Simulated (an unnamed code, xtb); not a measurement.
System: CrF (charge 0, sextet). The spin state was set by rule; other spins were not relaxed. SMILES: [F][Cr]

Atoms: Cr1, F2. Bonds: Cr1-F2.

Optimised bond lengths (Å) and angles (degrees) at several levels: GFN2-xTB with xtb; HF/def2-TZVP with the unnamed code; r2SCAN/def2-TZVP with the unnamed code; B3LYP-D3(BJ)/def2-TZVP with the unnamed code; PBE0/def2-TZVP with the unnamed code; wB97X-V/def2-TZVP with the unnamed code; MP2/def2-TZVP with the unnamed code.

| coordinate | GFN2-xTB | HF/def2-TZVP | r2SCAN/def2-TZVP | B3LYP-D3(BJ)/def2-TZVP | PBE0/def2-TZVP | wB97X-V/def2-TZVP | MP2/def2-TZVP |
|---|---|---|---|---|---|---|---|
| Cr1-F2 | 1.868 | 1.808 | 1.779 | 1.794 | 1.785 | 1.796 | 1.785 |
